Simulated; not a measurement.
# Nudged elastic band run: BrClH$_{4}$Sn

The input (input.yaml):

```yaml
crystal:
  periodic: [false, false, false]
  atoms:
    - { symbol: Sn, position_ang: [0.337236, 0.0, -0.172486] }
    - { symbol: Cl, position_ang: [0.154387, 0.0, 2.220542] }
    - { symbol: H, position_ang: [2.022702, 0.0, -0.477251] }
    - { symbol: H, position_ang: [-0.433361, 1.432455, -0.700922] }
    - { symbol: H, position_ang: [-0.433361, -1.432455, -0.700922] }
    - { symbol: Br, position_ang: [-3.65069, 0.0, 1.798186] }
    - { symbol: H, position_ang: [-2.277512, 0.0, 2.23075] }
basis:
  gaussian: { orbitals: def2-SVP }
hamiltonian:
  xc: b3lyp
neb:
  order_check: false
  images: 5
  f_tol: 0.03
  max_iterations: 60
  final_atoms:
    - { symbol: Sn, position_ang: [-0.42994936, 1.4e-06, -0.61224153] }
    - { symbol: Cl, position_ang: [-0.047097, -4.97e-06, 3.70533071] }
    - { symbol: H, position_ang: [0.85379939, 4.54e-06, 0.51498388] }
    - { symbol: H, position_ang: [-0.50435258, 1.4250127, -1.55965427] }
    - { symbol: H, position_ang: [-0.50435132, -1.4250153, -1.55964689] }
    - { symbol: Br, position_ang: [-2.56122051, 5.92e-06, 0.78187606] }
    - { symbol: H, position_ang: [-1.08742762, -4.31e-06, 2.92724903] }
  initial_path:
    images:
      - { positions_ang: [[0.337236, 0.0, -0.172486], [0.154387, 0.0, 2.220542], [2.022702, 0.0, -0.477251], [-0.433361, 1.432455, -0.700922], [-0.433361, -1.432455, -0.700922], [-3.65069, 0.0, 1.798186], [-2.277512, 0.0, 2.23075]] }
      - { positions_ang: [[0.23027114, 0.0, -0.10928063], [0.08294425, 0.0, 2.40571991], [1.90597748, 0.0, -0.49040035], [-0.55118456, 1.42823667, -0.66218081], [-0.55118456, -1.42823667, -0.66218081], [-3.35059265, 0.0, 1.48288407], [-2.04683012, 0.0, 2.23333563]] }
      - { positions_ang: [[0.12330629, 0.0, -0.04607527], [0.0115015, 0.0, 2.59089781], [1.78925296, 0.0, -0.50354971], [-0.66900811, 1.42401833, -0.62343962], [-0.66900811, -1.42401833, -0.62343962], [-3.05049529, 0.0, 1.16758213], [-1.81614823, 0.0, 2.23592127]] }
      - { positions_ang: [[0.01634143, 0.0, 0.0171301], [-0.05994125, 0.0, 2.77607572], [1.67252845, 0.0, -0.51669906], [-0.78683167, 1.4198, -0.58469843], [-0.78683167, -1.4198, -0.58469843], [-2.75039794, 0.0, 0.8522802], [-1.58546635, 0.0, 2.2385069]] }
      - { positions_ang: [[-0.13242217, 4.7e-07, -0.19266045], [-0.05565983, -1.66e-06, 3.08582739], [1.39961876, 1.51e-06, -0.17280475], [-0.69267197, 1.42153757, -0.90968371], [-0.69267155, -1.42153843, -0.90968125], [-2.6873388, 1.97e-06, 0.82881215], [-1.41945344, -1.44e-06, 2.46808761]] }
      - { positions_ang: [[-0.28118577, 9.4e-07, -0.40245099], [-0.05137841, -3.31e-06, 3.39557905], [1.12670908, 3.03e-06, 0.17108957], [-0.59851228, 1.42327513, -1.23466899], [-0.59851144, -1.42327687, -1.23466407], [-2.62427965, 3.95e-06, 0.8053441], [-1.25344053, -2.87e-06, 2.69766832]] }
      - { positions_ang: [[-0.42994936, 1.4e-06, -0.61224153], [-0.047097, -4.97e-06, 3.70533071], [0.85379939, 4.54e-06, 0.51498388], [-0.50435258, 1.4250127, -1.55965427], [-0.50435132, -1.4250153, -1.55964689], [-2.56122051, 5.92e-06, 0.78187606], [-1.08742762, -4.31e-06, 2.92724903]] }
```

Launched with:

```bash
$ dft run input.yaml --threads 2 --pin off --max-ram 3072MiB --backend cpu --events-out ev --progress --plain --runs-dir out
```

Output, in part (warnings, iteration lines, the closing report on the highest movable image, with atoms numbered from 0):

```
NEB end point (image 0): max|allowed force component| = 6.883e-3 eV/Å (the criterion of neb.relax_end_points is 1.000e-2)
NEB end point (image 6): max|allowed force component| = 6.847e-3 eV/Å (the criterion of neb.relax_end_points is 1.000e-2)
NEB iter   1: max|band force component| = 4.151e0 eV/Å  barrier→ = 1.5880 eV  barrier← = 1.6387 eV  Δτ_max = 0.2000 Å  (176 SCF iters)
NEB iter   2: max|band force component| = 1.260e0 eV/Å  barrier→ = 1.1968 eV  barrier← = 1.2475 eV  Δτ_max = 0.2000 Å  (141 SCF iters)
NEB iter   3: max|band force component| = 6.747e-1 eV/Å  barrier→ = 1.0174 eV  barrier← = 1.0681 eV  Δτ_max = 0.1953 Å  (140 SCF iters)
NEB iter   4: max|band force component| = 4.159e-1 eV/Å  barrier→ = 0.9417 eV  barrier← = 0.9924 eV  CI = image 3  Δτ_max = 0.0626 Å  (141 SCF iters)
NEB iter   5: max|band force component| = 1.893e-1 eV/Å  barrier→ = 0.9217 eV  barrier← = 0.9724 eV  CI = image 3  Δτ_max = 0.0440 Å  (141 SCF iters)
NEB iter   6: max|band force component| = 1.204e-1 eV/Å  barrier→ = 0.9144 eV  barrier← = 0.9651 eV  CI = image 3  Δτ_max = 0.0242 Å  (132 SCF iters)
NEB iter   7: max|band force component| = 4.248e-2 eV/Å  barrier→ = 0.9151 eV  barrier← = 0.9658 eV  CI = image 3  Δτ_max = 0.0137 Å  (124 SCF iters)
NEB iter   8: max|band force component| = 1.608e-2 eV/Å  barrier→ = 0.9149 eV  barrier← = 0.9656 eV  CI = image 3  Δτ_max = 0.0000 Å  (248 SCF iters)
Total energy: -88456.05210238 eV, -3250.6999570968 hartree
Atom 0 at    -0.202827     0.000000    -0.146880 Å, force    -0.003376     0.000000    -0.009103 eV/Å
Atom 1 at     0.013161    -0.000000     2.600518 Å, force     0.015983    -0.000000    -0.005432 eV/Å
Atom 2 at     1.515307     0.000000     0.011715 Å, force    -0.001353     0.000000     0.001967 eV/Å
Atom 3 at    -0.677624     1.480274    -0.862549 Å, force     0.002680    -0.004985     0.005380 eV/Å
Atom 4 at    -0.677624    -1.480274    -0.862548 Å, force     0.002680     0.004985     0.005380 eV/Å
Atom 5 at    -2.812173     0.000000     1.147891 Å, force    -0.013655     0.000000    -0.014599 eV/Å
Atom 6 at    -1.438818    -0.000000     2.309750 Å, force    -0.002959     0.000000     0.016408 eV/Å
Dipole moment:     0.395524    -0.000000    -0.370064 e Å
```

The forces met the threshold. A vibrational analysis at the climbing image gives one clearly imaginary mode, 333i cm⁻¹: a first-order saddle point. The orbitals stay closed-shell, which can raise the energy where a bond breaks towards radicals; this wasn't checked here.

Final band (atoms are numbered from 1 in the order of the input):

```csv
image,path coordinate (Å),energy (kcal/mol),Sn1–Cl2 (Å),Br6–H7 (Å),Sn1–Br6 (Å)
0,0.00,0.0,2.40,1.44,4.45
1,0.63,0.9,2.41,1.45,3.85
2,1.26,8.8,2.49,1.50,3.31
3,1.89,21.1,2.76,1.80,2.91
4,2.56,11.9,3.25,2.12,2.66
5,3.22,2.0,3.76,2.32,2.57
6,3.89,-1.2,4.33,2.60,2.55
```

The run took 100 s on 2 threads of Arm Neoverse V2, with other jobs on the host, peak memory 0.24 GiB.
